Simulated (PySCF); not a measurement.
Here is a job for PySCF.
```python
from pyscf import gto, scf

mol = gto.M(
    atom='''
C     1.333431   -1.051811    0.067840
C     0.026105   -0.359441    0.208596
C    -1.237205   -1.134688    0.089299
S     0.011941    1.340825   -0.167962
H     1.460684   -1.490001   -0.929288
H     1.405139   -1.865983    0.790537
H     2.153436   -0.357223    0.237283
H    -2.077281   -0.592706    0.525101
H    -1.489774   -1.349897   -0.956398
H    -1.131328   -2.088510    0.604595
H    -1.245913    1.566753    0.221157
''',
    basis='6-31g',
    charge=0,
    spin=1,
    verbose=4,
)

mf = scf.UHF(mol)
mf.kernel()
```

### Question
What does this run give for the total energy, HOMO energy, dipole moment, nuclear repulsion energy, <S^2>, Mulliken (on the basis functions themselves) charges in atom order?

### Answer

```
Property                                                                                                                                                             Value
------------------------------------------------------------------  ------------------------------------------------------------------------------------------------------
total energy                                                                                                                                                  -515.0611 Eh
HOMO energy                                                                                                                                                       -8.05 eV
dipole moment                                                                                                                                                       1.87 D
nuclear repulsion energy                                                                                                                                       161.2789 Eh
<S^2>                                                                                                                                                                0.766
Mulliken (on the basis functions themselves) charges in atom order  C1 -0.47, C2 -0.26, C3 -0.46, S4 0.14, H5 0.17, H6 0.17, H7 0.18, H8 0.16, H9 0.17, H10 0.17, H11 0.04
```

These values belong to the state on which the SCF converged, which isn't shown to be the lowest.
